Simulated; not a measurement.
Ionisation ladder of arsenic, from As to As12+. Each ion is in the ground configuration listed by NIST, and IE = E(next ion) - E(this ion). Method: Dirac Kohn-Sham, PBE, spin-unpolarised, spherical densities, finite nucleus; open shells are shared between the two j in proportion to 2j + 1; Fermi nuclear charge, rms radius 4.0968 fm; computed with a radial shooting solver on a logarithmic mesh with Libxc functionals.

\begin{tabular}{lrrrrrrr}
species & configuration & E (hartree) & IE, Delta-SCF (eV) & <r> HOMO (bohr) & IE, NIST (eV) & kind & error (eV) \\ \hline
As & [Ar] 3d10 4s2 4p3 & -2260.91299 & 9.152 & 2.57 & 9.789 & exp. & -0.636 \\
As+ & [Ar] 3d10 4s2 4p2 & -2260.57665 & 17.922 & 2.33 & 18.589 & exp. & -0.667 \\
As2+ & [Ar] 3d10 4s2 4p1 & -2259.91802 & 27.709 & 2.16 & 28.35 & exp. & -0.640 \\
As3+ & [Ar] 3d10 4s2 & -2258.89975 & 50.647 & 1.74 & 50.2 & exp. & +0.497 \\
As4+ & [Ar] 3d10 4s1 & -2257.03851 & 63.502 & 1.68 & 62.8 & exp. & +0.732 \\
As5+ & [Ar] 3d10 & -2254.70485 & 121.62 & 0.662 & 121.2 & exp. & +0.4 \\
As6+ & [Ar] 3d9 & -2250.23552 & 151.86 & 0.635 & 147 & theory & +4.9 \\
As7+ & [Ar] 3d8 & -2244.65491 & 184.13 & 0.612 & 180 & theory & +4.1 \\
As8+ & [Ar] 3d7 & -2237.88808 & 218.34 & 0.591 & 213 & theory & +5.3 \\
As9+ & [Ar] 3d6 & -2229.86406 & 254.40 & 0.572 & 247 & theory & +7.4 \\
As10+ & [Ar] 3d5 & -2220.51497 & 292.24 & 0.555 & 296 & theory & -3.8 \\
As11+ & [Ar] 3d4 & -2209.77549 & 331.79 & 0.539 & 333 & theory & -1.2 \\
As12+ & [Ar] 3d3 & -2197.58244 & 373.01 & 0.525 & 375 & theory & -2.0 \\
\end{tabular}

Reference values: NIST Atomic Spectra Database (exp. = measured, semi-emp. = semi-empirical, theory = theoretical value adopted there). Errors are taken from the NIST values before rounding. The ionisation energy per charge of the ion left behind rises most, in proportion, at As5+ ([Ar] 3d10), from 12.700 to 20.269 eV. Against the entries that are not theoretical the mean signed error is -1.6 % and the largest -6.5 %. Spin polarisation and multiplet splitting are left out, so open shells lie too high by an amount that depends on their filling. Sharing an open shell by 2j + 1 raises it above the true ground level by a part of the spin-orbit splitting, which enters the differences from NIST.

Beside tabulated values, note that spin-unpolarised runs miss the spin-polarisation part of the exchange energy of open shells.

Cost: 14 timed runs behind this took 0.05 to 2.6 s of wall time each (median 0.06 s), on one thread (processor not recorded).
